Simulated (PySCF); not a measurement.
Finite-field polarisability of Yb(2+) (ytterbium, charge +2)

[Xe] 4f14, closed-shell 1S. All numbers are calculated (PySCF 2.14, the spin-free X2C one-electron Hamiltonian (Gaussian nucleus), in ANO-RCC-VTZP). Frozen: [Kr] 4d10. Energy changes in a uniform field (μhartree):

```json
{"axis": "x", "F (au)": "0.006", "HF": "-101.356", "MP2": "-118.919", "CCSD": "-108.267", "CCSD(T)": "-106.494"}
{"axis": "x", "F (au)": "0.012", "HF": "-405.470", "MP2": "-475.801", "CCSD": "-433.159", "CCSD(T)": "-426.015"}
```

Q: Derive α along x at CCSD(T) from the two fields.

A: With ΔE = −αF²/2 − γF⁴/24, α = −(16 ΔE(F) − ΔE(2F))/(6F²) = 5.916 bohr³.

Q: And the mean polarisability at each level?

A: HF 5.631, MP2 6.606, CCSD 6.014, CCSD(T) 5.916 bohr³.

The basis has no added diffuse functions, which lowers α.
